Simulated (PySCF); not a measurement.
# 19F chemical shifts

[PySCF: PBE0/pcSseg-1 with gauge-including orbitals; structure optimised with GFN2-xTB; single conformer; in vacuum; one averaged value for each set of equivalent atoms; non-relativistic]

Shieldings were converted by a linear fit to measured shifts: 19F (scatter 6.0 ppm rms, 7.0 ppm with the 5 outliers that the fit left out vs CFCl3, solution or neat liquid, with a term for F on sp3 carbon). Occasional misses reach two or three times the rms, and more in compound classes unlike the fitted ones.

Q: Give the 19F shifts of `N#CC[C@]1(F)C=C[SiH2]1`, `C=CC(=O)O[C@H](C)C(F)(F)F`, `N#CC1=C[C@@H]2C=C(F)[C@H]12`.

A: 
| compound | environment | δ (ppm) |
| --- | --- | --- |
| N#CC[C@]1(F)C=C[SiH2]1 | fluorine on an sp3 carbon | -157.6 |
| C=CC(=O)O[C@H](C)C(F)(F)F | fluorine of a CF3 group (×3) | -80.1 |
| N#CC1=C[C@@H]2C=C(F)[C@H]12 | vinylic fluorine | -79.7 |

Q: Order these by 19F shift, lowest first.
A. FC(F)(F)[C@H]1OCC12COC2
B. C#C[SiH2][C@](C)(F)C#N
C. F[C@@H]1C[C@H](F)[Si@@H]1Cl
D. F[C@@H](Cl)[C@H]1CCC(=S)C1
E. N#CC1=C(F)C[C@H]1[SiH3]
F. N#C/C=C1/C=CC=C1F

A: C (-203.0 ppm, fluorine on an sp3 carbon), B (-187.9 ppm, fluorine on an sp3 carbon), D (-150.8 ppm, fluorine on an sp3 carbon), F (-136.4 ppm, vinylic fluorine), A (-78.2 ppm, fluorine of a CF3 group), E (-54.6 ppm, vinylic fluorine).

Cost: 9 timed runs behind this (PBE0/pcSseg-1 NMR shielding; inputs of 12 to 18 atoms) took 24 to 69 s of wall time each (median 40 s), on one thread of various Arm Neoverse and Intel Xeon processors (where recorded). Some hosts were shared with other jobs, which can slow a run.
